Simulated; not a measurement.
Born–Oppenheimer molecular dynamics of CH6B2Si (10 atoms, charge 0, multiplicity 1). It starts from a relaxed structure.

These are results of RKS B3LYP-D4/STO-3G, not measurements.

| Quantity | Value |
| --- | --- |
| ensemble | NVT, Langevin thermostat |
| time step | 0.5 fs |
| steps asked | 300 |
| set temperature | 500 K |
| friction | 0.5 /fs |
| seed | 265219 |

Frames 0.5 fs apart, positions in Å, forces in eV/Å.

Velocities at 125.0 fs (Å/ps):

```
C 0.72 6.62 7.71
B -5.47 -2.94 1.85
B -7.03 -0.18 -4.74
Si -0.32 -5.85 1.89
H 40.54 34.05 -26.05
H 2.04 -2.52 -9.82
H -1.65 -6.50 -24.29
H -1.71 -33.98 11.56
H -9.92 -10.18 -14.64
H -18.71 -35.20 5.20
```

```xyz
10
Properties=species:S:1:pos:R:3:forces:R:3 time_fs=125.0 energy_less_start_eV=0.332 T=447
C -1.488 0.686 -0.794 0.32 0.47 0.27
B -0.711 -0.523 -0.071 -0.90 0.92 -1.62
B 0.256 -1.529 0.412 0.67 0.95 0.56
Si 1.567 -0.253 0.815 0.41 -1.12 -0.22
H -1.510 1.521 -0.059 0.41 0.15 -0.42
H -1.034 1.059 -1.774 -0.28 -0.55 1.38
H -2.575 0.568 -0.998 0.42 -0.82 0.06
H 0.343 -2.662 0.558 0.17 -0.39 0.13
H 1.435 1.147 0.488 0.02 0.17 0.07
H 3.017 -0.525 1.148 -1.26 0.22 -0.21
10
Properties=species:S:1:pos:R:3:forces:R:3 time_fs=125.5 energy_less_start_eV=0.313 T=449
C -1.489 0.686 -0.792 0.11 0.55 0.06
B -0.713 -0.523 -0.071 -0.97 1.00 -1.63
B 0.251 -1.527 0.410 0.86 0.09 0.73
Si 1.568 -0.255 0.816 0.24 -1.09 -0.28
H -1.492 1.535 -0.070 0.26 0.01 -0.40
H -1.036 1.057 -1.773 -0.25 -0.61 1.35
H -2.582 0.562 -1.009 0.75 -0.69 0.25
H 0.348 -2.683 0.565 0.08 0.37 0.02
H 1.436 1.145 0.480 0.06 0.12 0.10
H 3.009 -0.542 1.149 -1.15 0.25 -0.19
10
Properties=species:S:1:pos:R:3:forces:R:3 time_fs=126.0 energy_less_start_eV=0.311 T=414
C -1.490 0.682 -0.791 -0.28 0.66 0.03
B -0.713 -0.520 -0.071 -1.02 0.99 -1.61
B 0.247 -1.524 0.409 1.04 -0.67 0.87
Si 1.568 -0.256 0.817 0.01 -1.01 -0.36
H -1.478 1.547 -0.083 0.11 -0.16 -0.41
H -1.041 1.052 -1.769 -0.15 -0.62 1.14
H -2.593 0.552 -1.020 1.16 -0.55 0.44
H 0.357 -2.701 0.573 -0.01 1.04 -0.09
H 1.443 1.145 0.471 0.08 0.07 0.12
H 2.995 -0.555 1.146 -0.93 0.23 -0.14
10
Properties=species:S:1:pos:R:3:forces:R:3 time_fs=126.5 energy_less_start_eV=0.302 T=371
C -1.490 0.679 -0.791 -0.44 0.90 0.00
B -0.715 -0.517 -0.071 -0.91 0.83 -1.53
B 0.244 -1.523 0.410 1.07 -0.88 0.89
Si 1.568 -0.256 0.817 -0.37 -0.79 -0.48
H -1.472 1.560 -0.094 0.00 -0.39 -0.50
H -1.047 1.045 -1.770 -0.08 -0.63 1.07
H -2.594 0.537 -1.031 1.28 -0.46 0.57
H 0.365 -2.709 0.577 -0.08 1.30 -0.12
H 1.453 1.150 0.462 0.09 -0.08 0.16
H 2.975 -0.562 1.147 -0.57 0.17 -0.06
10
Properties=species:S:1:pos:R:3:forces:R:3 time_fs=127.0 energy_less_start_eV=0.289 T=282
C -1.488 0.675 -0.791 -0.40 1.19 0.04
B -0.718 -0.515 -0.070 -0.70 0.64 -1.41
B 0.242 -1.524 0.413 1.01 -0.72 0.82
Si 1.569 -0.257 0.816 -0.81 -0.38 -0.66
H -1.474 1.569 -0.098 -0.04 -0.62 -0.62
H -1.051 1.041 -1.772 0.00 -0.63 1.04
H -2.583 0.522 -1.040 1.11 -0.42 0.62
H 0.372 -2.708 0.581 -0.11 1.28 -0.11
H 1.458 1.164 0.456 0.12 -0.44 0.25
H 2.955 -0.566 1.152 -0.17 0.10 0.03
10
Properties=species:S:1:pos:R:3:forces:R:3 time_fs=127.5 energy_less_start_eV=0.286 T=236
C -1.486 0.673 -0.791 -0.40 1.28 0.10
B -0.719 -0.515 -0.070 -0.54 0.52 -1.32
B 0.242 -1.526 0.415 0.95 -0.48 0.74
Si 1.571 -0.257 0.815 -1.20 0.00 -0.82
H -1.478 1.575 -0.102 -0.07 -0.75 -0.67
H -1.054 1.038 -1.771 0.08 -0.61 0.96
H -2.575 0.506 -1.046 0.99 -0.37 0.64
H 0.377 -2.706 0.578 -0.11 1.16 -0.08
H 1.459 1.179 0.446 0.16 -0.80 0.35
H 2.942 -0.571 1.156 0.13 0.05 0.09
10
Properties=species:S:1:pos:R:3:forces:R:3 time_fs=128.0 energy_less_start_eV=0.297 T=226
C -1.485 0.673 -0.790 -0.30 1.41 0.00
B -0.719 -0.512 -0.071 -0.42 0.43 -1.25
B 0.242 -1.526 0.415 0.92 -0.30 0.68
Si 1.573 -0.257 0.815 -1.52 0.27 -0.97
H -1.482 1.581 -0.105 -0.09 -0.87 -0.74
H -1.058 1.036 -1.777 0.07 -0.64 1.08
H -2.568 0.489 -1.048 0.86 -0.32 0.65
H 0.380 -2.701 0.570 -0.11 1.04 -0.03
H 1.461 1.188 0.434 0.19 -1.04 0.44
H 2.931 -0.578 1.154 0.40 0.01 0.15
10
Properties=species:S:1:pos:R:3:forces:R:3 time_fs=128.5 energy_less_start_eV=0.313 T=277
C -1.485 0.672 -0.789 0.00 1.63 -0.28
B -0.720 -0.509 -0.072 -0.28 0.33 -1.17
B 0.242 -1.523 0.415 0.87 -0.28 0.63
Si 1.574 -0.259 0.816 -1.79 0.55 -1.09
H -1.488 1.587 -0.112 -0.09 -0.92 -0.72
H -1.065 1.037 -1.788 0.04 -0.72 1.33
H -2.554 0.478 -1.049 0.48 -0.35 0.61
H 0.387 -2.698 0.562 -0.13 1.01 -0.01
H 1.459 1.194 0.426 0.22 -1.22 0.51
H 2.923 -0.583 1.144 0.67 -0.04 0.21
10
Properties=species:S:1:pos:R:3:forces:R:3 time_fs=129.0 energy_less_start_eV=0.332 T=420
C -1.482 0.669 -0.789 0.40 1.98 -0.50
B -0.722 -0.507 -0.072 -0.16 0.30 -1.10
B 0.242 -1.519 0.416 0.82 -0.34 0.60
Si 1.573 -0.260 0.816 -1.86 0.79 -1.16
H -1.501 1.594 -0.124 -0.01 -1.00 -0.67
H -1.068 1.040 -1.799 -0.02 -0.84 1.57
H -2.538 0.468 -1.044 -0.05 -0.45 0.46
H 0.394 -2.693 0.556 -0.16 0.99 0.00
H 1.462 1.198 0.419 0.22 -1.34 0.55
H 2.920 -0.582 1.130 0.81 -0.08 0.24
10
Properties=species:S:1:pos:R:3:forces:R:3 time_fs=129.5 energy_less_start_eV=0.355 T=339
C -1.479 0.667 -0.791 0.72 2.16 -0.74
B -0.721 -0.507 -0.071 -0.15 0.43 -1.11
B 0.244 -1.515 0.417 0.82 -0.39 0.60
Si 1.572 -0.259 0.815 -1.87 0.98 -1.21
H -1.515 1.601 -0.140 0.05 -1.04 -0.59
H -1.065 1.042 -1.811 -0.11 -0.97 1.84
H -2.523 0.454 -1.043 -0.40 -0.51 0.34
H 0.400 -2.684 0.553 -0.15 0.87 0.02
H 1.464 1.203 0.411 0.21 -1.43 0.59
H 2.918 -0.579 1.118 0.89 -0.12 0.27
10
Properties=species:S:1:pos:R:3:forces:R:3 time_fs=130.0 energy_less_start_eV=0.375 T=319
C -1.478 0.666 -0.792 1.00 2.14 -0.97
B -0.718 -0.508 -0.072 -0.23 0.64 -1.15
B 0.245 -1.511 0.418 0.84 -0.61 0.61
Si 1.571 -0.258 0.813 -1.95 1.10 -1.24
H -1.529 1.604 -0.153 0.07 -0.99 -0.47
H -1.062 1.045 -1.818 -0.18 -1.05 2.01
H -2.511 0.436 -1.048 -0.66 -0.53 0.27
H 0.400 -2.683 0.547 -0.15 0.92 0.04
H 1.463 1.205 0.404 0.21 -1.46 0.61
H 2.913 -0.577 1.110 1.04 -0.15 0.30
10
Properties=species:S:1:pos:R:3:forces:R:3 time_fs=130.5 energy_less_start_eV=0.402 T=420
C -1.480 0.666 -0.792 1.38 2.28 -0.98
B -0.716 -0.506 -0.074 -0.25 0.71 -1.12
B 0.247 -1.507 0.419 0.75 -0.95 0.56
Si 1.569 -0.259 0.810 -1.97 1.25 -1.26
H -1.548 1.608 -0.158 0.13 -1.07 -0.48
H -1.059 1.046 -1.821 -0.26 -1.07 2.12
H -2.500 0.423 -1.047 -1.04 -0.61 0.13
H 0.393 -2.690 0.536 -0.14 1.14 0.05
H 1.466 1.204 0.398 0.19 -1.49 0.63
H 2.906 -0.577 1.103 1.21 -0.20 0.34
```

Of the whole run (150 fs, mean temperature of the second half 487 K): A run of 0.15 ps of so small a system gives no equilibrium averages. The friction is so strong that the motion is overdamped, so the time scale means little. Limits of this set-up: minimal basis.

The run took 10 min on 1 thread of AMD EPYC 7R43 64-Core Processor (Zen 3) (shared host), peak memory 0.11 GiB.
